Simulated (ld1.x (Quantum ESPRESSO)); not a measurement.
# Pseudopotential generation for astatine: TM, LDA (PZ), scalar-relativistic.

astatine, norm-conserving Troullier–Martins (Kleinman–Bylander form), made with ld1.x (Quantum ESPRESSO) 7.5 (LDA (PZ), scalar-relativistic). Core [Kr] 4d10 4f14 5s2, reference 5p6 5d10 6s2 6p4.5 (charge +0.5). Waves: 6s (bound): rc 1.70 bohr; 5p (bound): rc 1.60 bohr; 5d (bound): rc 1.35 bohr. Local part: all-electron potential smoothed inside 1.50 bohr (lloc = -2). Core correction: none.

Occupied shells without a wave of their own: 6p. They enter only through the test configuration that unscreens the potential.

Question: Does the generator finish with these settings?

Answer: No. ld1.x (Quantum ESPRESSO) 7.5 stopped with "run_pseudo: Errors in PS-KS equation": the pseudo-atom solver did not find the valence states with the expected number of nodes, which is the usual sign of a ghost state. Before that it printed "Warning: n=1, l=0 expected 0 nodes, found 1".

The run behind this lasted 0.58 s of wall time on one thread (processor not recorded).
